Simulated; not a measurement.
Coupled-cluster diagnostics for the cluster B₂C₄.

Geometry of the singlet (r2SCAN-D4/def2-SVP):

```xyz
6

B     0.146    0.248    0.664
B    -0.677   -1.213   -3.223
C    -0.595   -0.611   -1.791
C     0.861    1.103    3.095
C     0.513    0.691    1.921
C    -0.247   -0.219   -0.666
```

Correlated methods freeze 6 core orbitals. In CCSD on the charge 1 doublet the largest single amplitude is 0.17, so its Hartree–Fock determinant may place the open shell otherwise than the density functionals do. The geometry of the singlet was relaxed on an unsound state (restricted singlet, unstable towards broken spin symmetry at other levels and untested here). The structure comes from a short search, and lower isomers may exist.

Problem. Estimate the CCSD(T) correlation energy, the shares of MP2 and (T), T1 and the reference's ⟨S²⟩ for: charge 0, singlet, own geometry in def2-TZVPP; charge 1, doublet, vertical in def2-TZVPP; and the rough time on 4 threads of Arm Neoverse V2 on a shared host.

Solution. 
| state | basis | correlation (eV) | MP2 share (%) | (T) share (%) | T1 | ⟨S²⟩ (pure) | wall time | remarks |
| --- | --- | --- | --- | --- | --- | --- | --- | --- |
| charge 0, singlet, own geometry | def2-TZVPP | -21.409 | 90.6 | 6.6 | 0.020 | 0.00 (0.00) | 28 s | large T1 (0.020), restricted SCF unstable |
| charge 1, doublet, vertical | def2-TZVPP | -19.748 | 84.6 | 7.0 | 0.074 | 1.90 (0.75) | 7.8 min | large T1 (0.074), spin-contaminated (⟨S²⟩ 1.90) |
Customary marks for T1 are 0.02 (closed shells), 0.045 (open shells) and about 0.05 (3d metals). T1 exceeds 0.02 in 2 of 2 rows and 0.045 in 1; the higher it lies, the less the single-reference result can be trusted.
